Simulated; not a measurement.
# Redistribution: Si(CH3)4 + CH6F2Si2 → Si(CH3)3F + C2H9FSi2

Species: Si(CH3)4 (tetramethylsilane), singlet; CH6F2Si2 `C[SiH](F)[SiH2]F`, singlet; Si(CH3)3F (trimethylsilyl fluoride), singlet; C2H9FSi2 `C[SiH2][SiH](C)F`, singlet. The partners trade CH3 for F; both sit on Si, so the bond types are kept.

Shapes, held fixed at every level: PBE0-D4/def2-TZVP. Flexible molecules stand in one conformer, not always the lowest. Programs: an electronic-structure code. Electronic energies: no zero-point or thermal term.

Q: Estimate ΔE of this reaction.

A: The highest level, CCSD(T)/CBS estimate, gives ΔE = -31.4 kJ/mol; the levels span -35.3 to -31.4. The column of differences is taken from that level and isn't an error. No measured value is set beside it here. The CBS estimate extrapolates MP2 from def2-TZVPP and def2-QZVPP and adds CCSD(T) − MP2 in the triple-zeta set, cores frozen.

```tsv
level	kind	ΔE (kJ/mol)	less CCSD(T)/CBS estimate
HF/def2-TZVPP	Hartree–Fock	-32.5	-1.1
r2SCAN-D4/def2-TZVPP	meta-GGA	-35.3	-3.9
B3LYP-D4/def2-TZVPP	global hybrid	-31.6	-0.2
wB97M-V/def2-TZVPP	range-separated hybrid	-33.3	-1.9
wB97X-V/def2-TZVPP	range-separated hybrid	-32.6	-1.2
CCSD(T)/def2-TZVPP	coupled cluster or CI	-32.2	-0.8
CCSD/def2-TZVPP	coupled cluster or CI	-32.2	-0.8
CCSD(T)/CBS estimate	coupled cluster or CI	-31.4	0.0
```

Cost: 22 of the runs behind this (inputs of 11 to 17 atoms) needed 2.5 s to 4.3 min of wall time each (median 7 s), on 2 to 4 threads of various AMD EPYC and Intel Xeon processors, plus one NVIDIA H100 GPU for 5 of the runs. The hosts and some GPUs were shared, and the program was a development build.
